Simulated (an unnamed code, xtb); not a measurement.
One start relaxed at several levels (xtb for GFN2-xTB, else the unnamed code in def2-TZVP with def2 ECPs; no orbitals frozen; the unnamed code runs restricted): SrH2, start shape: linear.

```xyz
3

Sr     0.0000     0.0000     0.0000
H      0.6765     1.4339     1.5093
H     -0.6765    -1.4339    -1.5093
```
Charge 0, spin multiplicity 1.

The start has about D∞h symmetry, which a relaxation tends to keep; saddle points are then followed down their imaginary modes, and whether a run stops on one can hang on numerical noise. Bonds are judged by distance (1.2 times the sum of covalent radii, 1.32 for bridging hydrogen, 1.5 where pieces are held stiffly; atoms across a flat four-ring of two O, N, S or halogen bridges, and doubly bridged s-block atoms, are not joined).

```
level                 first stationary point  lowering from it (kcal/mol)         final structure  point group  Sr–H bonds (Å)  lowest mode (cm⁻¹)  rough cost (core-s, shared machine)
--------  ----------------------------------  ---------------------------  ----------------------  -----------  --------------  ------------------  -----------------------------------
GFN2-xTB  saddle of order 2, 423i, 423i cm⁻¹                          7.6  same bonds, bent, 113°          C2v           1.931                 493                                    -
HF        saddle of order 2, 125i, 125i cm⁻¹                          0.4  same bonds, bent, 144°          C2v           2.238                 196                                   20
MP2       saddle of order 2, 164i, 164i cm⁻¹                          0.7  same bonds, bent, 140°          C2v           2.200                 230                                   20
CCSD(T)   saddle of order 2, 158i, 158i cm⁻¹                          0.7  same bonds, bent, 139°          C2v           2.212                 225                                   80
```

CCSD(T): Frozen orbitals beyond the core potentials: 0.
